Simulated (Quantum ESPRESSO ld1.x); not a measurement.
Question: The aim is neutral einsteinium in [Rn] 5f11 7s2. What will ld1.x (Quantum ESPRESSO 7.5) do with this input?

```
 &input
    zed=99.0,
    iswitch=1,
    rel=1,
    lsd=1,
    dft='PW',
    config='[Rn] 5f11 7s2',
    rmax=5000.0,
    prefix='ld1',
    max_out_wfc=37,
    file_charge='ld1.rho',
 /
```

Answer: Harmless. The energy moves by less than 1e-5 hartree against the default mesh (-33814.679 hartree).

Output (excerpt):

```
     Program LD1 v.7.5 starts

     --------------------------- All-electron run ----------------------------

     scalar relativistic calculation

     atomic number is 99.00
     dft =PW   lsd =1 sic =0 latt =0  beta=0.20 tr2=1.0E-14
     Exchange-correlation= PW
                           (   1   4   0   0   0   0   0)
     mesh =2641 r(mesh) =5038.58289 a.u. xmin = -8.00 dx = 0.00800
     1 Ry =  13.60569312 eV, c = 137.03599908

     n l     nl                  e(Ry)          e(Ha)          e(eV)
     1 0     1S 1( 1.00)    -10236.4699     -5118.2350   -139274.2684
     2 0     2S 1( 1.00)     -1969.8310      -984.9155    -26800.9156
     2 1     2P 1( 3.00)     -1587.2990      -793.6495    -21596.3030
     3 0     3S 1( 1.00)      -508.6501      -254.3250     -6920.5367
     3 1     3P 1( 3.00)      -404.3985      -202.1993     -5502.1219
     4 0     4S 1( 1.00)      -134.8537       -67.4269     -1834.7782
     4 1     4P 1( 3.00)      -100.9504       -50.4752     -1373.4998
     3 2     3D 1( 5.00)      -324.7470      -162.3735     -4418.4080
     5 0     5S 1( 1.00)       -30.9001       -15.4500      -420.4171
     5 1     5P 1( 3.00)       -20.0461       -10.0231      -272.7413
     4 2     4D 1( 5.00)       -70.6411       -35.3206      -961.1214
     6 0     6S 1( 1.00)        -4.3453        -2.1726       -59.1207
     5 2     5D 1( 5.00)        -9.7198        -4.8599      -132.2442
     4 3     4F 1( 7.00)       -39.7706       -19.8853      -541.1072
     6 1     6P 1( 3.00)        -1.8539        -0.9269       -25.2231
     5 3     5F 1( 7.00)        -0.3973        -0.1986        -5.4054
     7 0     7S 1( 1.00)        -0.3145        -0.1573        -4.2795
     1 0     1S 2( 1.00)    -10236.4699     -5118.2350   -139274.2687
     2 0     2S 2( 1.00)     -1969.8291      -984.9146    -26800.8905
     2 1     2P 2( 3.00)     -1587.2972      -793.6486    -21596.2784
     3 0     3S 2( 1.00)      -508.6213      -254.3106     -6920.1452
     3 1     3P 2( 3.00)      -404.3683      -202.1841     -5501.7104
     4 0     4S 2( 1.00)      -134.8324       -67.4162     -1834.4880
     4 1     4P 2( 3.00)      -100.9306       -50.4653     -1373.2305
     3 2     3D 2( 5.00)      -324.7223      -162.3611     -4418.0717
     5 0     5S 2( 1.00)       -30.8108       -15.4054      -419.2023
     5 1     5P 2( 3.00)       -19.9362        -9.9681      -271.2458
     4 2     4D 2( 5.00)       -70.6193       -35.3096      -960.8244
     6 0     6S 2( 1.00)        -4.2375        -2.1187       -57.6536
     5 2     5D 2( 5.00)        -9.5952        -4.7976      -130.5498
     4 3     4F 2( 7.00)       -39.7404       -19.8702      -540.6955
     6 1     6P 2( 3.00)        -1.7783        -0.8891       -24.1947
     5 3     5F 2( 4.00)        -0.2820        -0.1410        -3.8368
     7 0     7S 2( 1.00)        -0.3048        -0.1524        -4.1475

     final scf error:  3.8E-15 reached in  37 iterations

     Etot =  -67629.357481 Ry,  -33814.678740 Ha, -920144.283985 eV
     Total magnetization:    3.00 Bohr mag.

     Ekin =   82593.487418 Ry,   41296.743709 Ha, 1123741.643766 eV
     Encl = -174079.948000 Ry,  -87039.974000 Ha,-2368478.351360 eV
     Eh   =   24905.905400 Ry,   12452.952700 Ha,  338862.105829 eV
     Exc  =   -1048.802298 Ry,    -524.401149 Ha,  -14269.682220 eV
```

Run on one thread of a shared host, so times are rough (Intel(R) Xeon(R) Processor @ 2.60GHz): 1.2 s of CPU time, 1.3 s wall, 37 iterations on 2641 mesh points.
